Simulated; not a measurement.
Cost and result up the ladder for Cu(CNMe)(NH2) (C2H5CuN2) (10 atoms). Charge 0, multiplicity 1. Geometry: r2SCAN-D4/def2-SVP.

```
atom    x (Å)    y (Å)    z (Å)
 Cu1   0.0668   1.0587   1.3141
  C2   0.0022  -0.1153  -0.0202
  N3  -0.0422  -0.8682  -0.9272
  C4  -0.0977  -1.7812  -1.9933
  H5  -0.8786  -1.4851  -2.7116
  H6  -0.3250  -2.7939  -1.6229
  H7   0.8693  -1.8086  -2.5193
  N8   0.1344   2.2186   2.6865
  H9   0.9516   2.8070   2.8402
 H10  -0.6808   2.7681   2.9536
```

The program on 4 threads of AMD EPYC 7R43 on a shared host. Times are rough, and most runs start from the orbitals of an earlier one. ωB97M-V/def2-TZVP serves as the yardstick here, not as an exact answer. Differences are given only for rows in sets of like size (and for xTB, whose basis is part of the method), since another set adds its own error. Binding counts from free atoms at the same level (Cu doublet, C triplet, N quartet, H doublet; other spins of the atoms weren't run), without zero-point energy or a counterpoise term.

The 6-31G sets use Cartesian d functions. LC-ωPBE has ω = 0.4 bohr⁻¹. B3LYP takes the VWN-RPA correlation. Correlated methods freeze 13 core orbitals.

Correlated methods converge slowly with the basis.

| level | functions | wall time | binding energy per atom (eV) | difference from ωB97M-V/def2-TZVP (eV) |
| --- | --- | --- | --- | --- |
| HF/6-31G | 75 | 0.65 s | 2.40 | – |
| B3LYP-D4/6-31G | 75 | 1.4 s | 3.86 | – |
| PBE-D4/def2-SVP | 112 | 1.4 s | 4.03 | – |
| PBE0-D4/def2-SVP | 112 | 1.8 s | 3.85 | – |
| PBE-D4/def2-TZVP | 199 | 2.4 s | 3.97 | 0.16 |
| HF/def2-TZVP | 199 | 2.5 s | 2.43 | -1.38 |
| LC-ωPBE/def2-TZVP | 199 | 2.9 s | 3.80 | -0.01 |
| PBE0-D4/def2-TZVP | 199 | 3.7 s | 3.80 | 0.00 |
| r2SCAN-D4/def2-TZVP | 199 | 4.9 s | 3.83 | 0.02 |
| r2SCAN0-D4/def2-TZVP | 199 | 5.5 s | 3.70 | -0.11 |
| BHLYP-D4/def2-TZVP (with forces) | 199 | 6 s | 3.60 | -0.21 |
| B97M-V/def2-TZVP | 199 | 8 s | 3.81 | 0.00 |
| ωB97M-V/def2-TZVP | 199 | 10 s | 3.81 | 0.00 |
| CCSD(T)/def2-TZVP | 199 | 93 s | 3.65 | -0.16 |
